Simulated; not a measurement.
Reaction (redistribution): `C[Si](F)([SiH3])S` + `COB(Cl)Cl` → `[SiH3]OB(Cl)Cl` + `C[Si](C)(F)S`

Calculated with an electronic-structure code (gas phase, PBE0-D4/def2-TZVP geometries, no zero-point term in ΔE). CCSD(T)/CBS is the MP2 limit (def2-TZVPP, def2-QZVPP) plus CCSD(T) − MP2 in def2-TZVPP, frozen cores. DFT in def2-TZVPP. B3LYP here is the variant with VWN-RPA as its local correlation; programs differ in this. Each species was taken in one conformer, which may not be the lowest.

`C[Si](F)([SiH3])S`:

Cartesian coordinates in Å:
```
C 1.140 1.016 -1.113
Si 0.134 0.503 0.360
F -0.668 1.791 0.894
Si -1.439 -1.184 -0.038
S 1.524 -0.161 1.835
H 0.494 1.446 -1.883
H 1.880 1.769 -0.829
H 1.665 0.159 -1.541
H -0.759 -2.342 -0.679
H -2.022 -1.629 1.257
H -2.536 -0.715 -0.927
H 0.587 -0.653 2.662
```

`COB(Cl)Cl`:

Cartesian coordinates in Å:
```
C -0.775 -0.670 -0.536
O -0.194 -0.174 0.657
B 0.808 0.699 0.733
Cl 1.378 1.160 2.325
Cl 1.581 1.407 -0.683
H -1.858 -0.615 -0.427
H -0.461 -0.094 -1.407
H -0.480 -1.713 -0.661
```

`[SiH3]OB(Cl)Cl`:

Z-matrix (Å, degrees):
```
Si
O 1 1.668
H 1 1.481 2 109.4
H 1 1.481 2 109.4 3 -121.4
H 1 1.479 2 105.7 3 119.3
B 2 1.332 1 133.0 3 60.6
Cl 6 1.750 2 120.0 1 -180.0
Cl 6 1.764 2 121.1 1 0.0
```

`C[Si](C)(F)S`:

Cartesian coordinates in Å:
```
C 0.803 -0.571 -1.298
Si -0.424 0.347 -0.255
C 0.229 0.739 1.435
F -0.784 1.726 -0.991
S -2.310 -0.665 -0.167
H 1.033 -1.545 -0.858
H 0.408 -0.737 -2.301
H 1.737 -0.008 -1.379
H 0.433 -0.179 1.994
H -0.496 1.325 2.002
H 1.161 1.307 1.366
H -1.789 -1.739 0.452
```

| species | B3LYP energy (Eh) |
| --- | --- |
| `C[Si](F)([SiH3])S` | -1119.60453 |
| `COB(Cl)Cl` | -1060.63218 |
| `[SiH3]OB(Cl)Cl` | -1312.07848 |
| `C[Si](C)(F)S` | -868.22701 |

Question: Work out ΔE.

Answer: ΔE = (-1312.07848) + (-868.22701) − (-1119.60453) − (-1060.63218) = -0.06878 Eh = -1.87 eV. CCSD(T)/CBS gives -1.98 eV.

Largest T1 diagnostic among the species: 0.012.

From PBE to PBE0 (25 % exact exchange), in def2-TZVPP and without D4, ΔE moves by −0.12 eV.

Wall-clock times of runs on species here (8 to 12 atoms): PBE0-D4/def2-TZVPP single point (4 runs), 2.9 to 4.5 s each; MP2/def2-QZVPP single point (4 runs), 14 to 28 s each; PBE0-D4/def2-TZVP relaxation (4 runs), 29 to 78 s each; PBE0-D4/def2-TZVP vibrational analysis (3 runs), 1.7 to 3 min each; CCSD(T)/def2-TZVPP single point (4 runs), 86 s to 3.8 min each. They ran on 2 to 4 threads of Arm Neoverse V1 or Arm Neoverse V2 (where recorded). Some hosts were shared, and the program was a development build.
